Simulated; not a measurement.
Values are calculated unless marked as measured or tabulated.
Species: Rn2+. Configuration: [Hg] 6p4 (the NIST ground configuration). Code: a radial shooting solver on a logarithmic mesh with Libxc functionals. Model: scalar-relativistic Kohn-Sham, PBEsol, spin-polarised, spherical densities, finite nucleus; open shells are filled with parallel spins first (spin-orbit coupling, left out, can overturn this in heavy ions); Fermi nuclear charge, rms radius 5.6915 fm.

Unscreened Slater integrals over Kohn-Sham orbitals (eV). They are taken over the spin-up orbitals.

| integral | value |
|---|---|
| F0(6p,6p) | 10.959 |
| F2(6p,6p) | 6.0201 |
| F0(6p,6s) | 11.982 |
| G1(6p,6s) | 7.5110 |
| F0(6p,5d) | 13.384 |
| F2(6p,5d) | 4.3733 |
| G1(6p,5d) | 1.4894 |
| G3(6p,5d) | 1.3424 |
| F0(6s,6s) | 13.524 |
| F0(6s,5d) | 15.951 |
| G2(6s,5d) | 3.0452 |
| F0(5d,5d) | 22.796 |
| F2(5d,5d) | 12.030 |
| F4(5d,5d) | 8.1159 |

Derived for the open shells (J is the average intra-shell exchange parameter used in DFT+U). 6p: J = F2/5 = 1.204 eV.

The run behind this took 0.39 s (wall time) on one thread (processor not recorded).
